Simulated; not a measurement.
Q: Species: Rg. Configuration: [Rn] 5f14 6d10 7s1 (a chosen configuration; the ground configuration is not known). Method: Dirac Kohn-Sham, PBE, spin-unpolarised, spherical densities, point nucleus; computed with a radial shooting solver on a logarithmic mesh with Libxc functionals. Some entries of the table are withheld. Estimate them.

orbital,occ.,eigenvalue (eV),<r> (bohr),<r^2> (bohr^2)
1s1/2,2,-188161.9,0.009897,0.0001432
2s1/2,2,-38063.13,0.04070,0.002043
2p1/2,2,(1),0.03180,(2)
2p3/2,4,(3),0.04509,(4)
3s1/2,2,-10155.11,0.1080,0.01353
3p1/2,2,-9617.302,0.1002,0.01190
3p3/2,4,-7117.387,0.1239,0.01791
3d3/2,4,(5),0.1056,0.01312
3d5/2,6,(6),0.1121,0.01463
4s1/2,2,-2877.308,0.2320,0.06102
4p1/2,2,-2625.978,0.2282,0.05958
4p3/2,4,-1916.713,0.2716,0.08386
4d3/2,4,-1551.929,0.2631,0.07974
4d5/2,6,-1437.065,0.2746,0.08664
4f5/2,6,-958.0367,0.2540,0.07450
4f7/2,8,-924.3922,0.2594,0.07753
5s1/2,2,-733.4023,0.4604,0.2373
5p1/2,2,(7),0.4696,0.2480
5p3/2,4,(8),0.5553,0.3462
5d3/2,4,-271.3978,0.5889,(9)
5d5/2,6,-242.9815,0.6148,(10)
6s1/2,2,-126.2663,0.9499,1.006
6p1/2,2,-88.2853,1.022,1.170
5f5/2,6,-65.3689,0.7236,0.6107
5f7/2,8,-59.5535,0.7414,0.6417
6p3/2,4,-48.0876,1.267,1.803
7s1/2,1,-8.5536,2.558,7.456
6d3/2,4,-8.1347,1.762,3.655
6d5/2,6,-5.4171,1.946,4.520
7p1/2,0,-2.3647,3.556,14.98

A: 
(1) 2p1/2 eigenvalue (eV): -36842.56
(2) 2p1/2 <r^2> (bohr^2): 0.001332
(3) 2p3/2 eigenvalue (eV): -26486.28
(4) 2p3/2 <r^2> (bohr^2): 0.002485
(5) 3d3/2 eigenvalue (eV): -6364.722
(6) 3d5/2 eigenvalue (eV): -5935.541
(7) 5p1/2 eigenvalue (eV): -624.1638
(8) 5p3/2 eigenvalue (eV): -423.0561
(9) 5d3/2 <r^2> (bohr^2): 0.3932
(10) 5d5/2 <r^2> (bohr^2): 0.4282

Time and hardware: the run behind this took 0.31 s of wall time on one thread (processor not recorded).
